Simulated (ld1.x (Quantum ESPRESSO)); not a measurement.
## Before and after: TM potential for uranium (U)

| Item | Value |
| --- | --- |
| Element | U |
| Generator | ld1.x (Quantum ESPRESSO) 7.5 |
| Type | norm-conserving Troullier–Martins (Kleinman–Bylander form) |
| Functional | PBE |
| Relativity | scalar-relativistic |
| Frozen core | [Xe] 4f14 5d10 6s2 |
| Valence charge | 12 |
| Reference configuration | 5f3 6p6 6d1.5 7s1.5 7p0 |
| Partial waves | 6p (bound): rc 1.65 bohr; 6d (bound): rc 3.25 bohr; 5f (bound): rc 1.40 bohr; 7s (bound): rc 2.60 bohr |
| Local potential | the s channel |
| Core correction | none |

All-electron outer shells of the reference configuration (PBE, scalar-relativistic, ld1.x):

| shell | level (eV) | outermost node (bohr) | outermost maximum (bohr) |
| --- | --- | --- | --- |
| 5d | -98.55 | 0.43 | 0.80 |
| 6s | -47.41 | 0.78 | 1.35 |
| 6p | -22.83 | 0.89 | 1.61 |
| 7s | -4.06 | 1.75 | 3.50 |
| 5f | -2.92 | 0.44 | 1.05 |
| 6d | -2.08 | 1.07 | 2.44 |
| 7p | -1.08 | 2.23 | 5.09 |

Change: wave 5f (bound): rc 1.40 bohr becomes 5f (bound): rc 1.86 bohr.

Cutoffs: the cutoffs (Ry, on a coarse ladder) from which the occupation-weighted sum of valence levels, in a spherical-Bessel basis at the reference potential, stays within 10 and 1 mRy of its value at 400 Ry; they do not see the model core or the augmentation charge, which bear on the density cutoff. Errors are all-electron minus pseudo energies relative to the spin-unpolarised reference configuration.

Question: What does the change do?

Answer: The potential gets softer (110 Ry and 140 Ry → 80 Ry and 100 Ry); of the 7 tests that both files solve, the error grows in 1 and shrinks in 1 by more than 15 % and 0.3 meV (median size 6.3 → 7.3 meV); neither file shows a bound ghost at the reference potential, the only one tested. A larger radius leaves more room for a smooth pseudo-wave, so fewer plane waves are needed.

```csv
quantity,base,changed
"cutoff, loose",110 Ry,80 Ry
"cutoff, tight",140 Ry,100 Ry
loose cutoff by channel (10 mRy a level),"p 25 Ry, d 8 Ry, f 100 Ry, s 10 Ry","p 25 Ry, d 8 Ry, f 80 Ry, s 10 Ry"
bound ghosts,none,none
"error for 5f3 6p6 6d1 7s2 7p0, meV [ΔE -0.97 eV]",-0.4,-0.4
"error for 5f3 6p6 6d1 7s1 7p0, meV [ΔE 5.74 eV]",+6.3,+6.4
"error for 5f3 6p6 6d1 7s0 7p0, meV [ΔE 17.78 eV]",-5.8,-7.3
"error for 5f3 6p6 6d1 7s1.5 7p0, meV [ΔE 1.75 eV]",+1.9,+2.0
"error for 5f2 6p6 6d1 7s2 7p0, meV [ΔE 7.53 eV]",+515,+586
"error for 5f2 6p6 6d0 7s0 7p0, meV [ΔE 68.60 eV]",-398,-357
"error for 5f4 6p6 6d0 7s2 7p0, meV [ΔE -1.07 eV]",-157,-126
s: phases at 3.57 bohr within 0.05 rad from the reference energy up to (Ry; the scan ends near 5),0.0,0.0
p: phases at 3.57 bohr within 0.05 rad from the reference energy up to (Ry; the scan ends near 5),-0.2,-0.2
d: phases at 3.57 bohr within 0.05 rad from the reference energy up to (Ry; the scan ends near 5),1.5,1.5
f: phases at 3.57 bohr within 0.05 rad from the reference energy up to (Ry; the scan ends near 5),0.4,0.4
```

Base: These tests converged, but a pseudo level misses the all-electron one widely, so the file describes the atom poorly there or has found another state: 5f2 6p6 6d0 7s0 7p0: empty 7s by 5.3 eV (a node warning on the way). Changed file: These tests converged, but a pseudo level misses the all-electron one widely, so the file describes the atom poorly there or has found another state: 5f2 6p6 6d0 7s0 7p0: empty 7s by 5.3 eV (a node warning on the way).

The phases are scanned on a grid, which can step over a narrow ghost, so a range of agreement may be shorter than given.

Run times: of two timed runs behind this, the shorter needed 5.6 s of wall time and the longer 7.7 s, on one thread (processor not recorded).
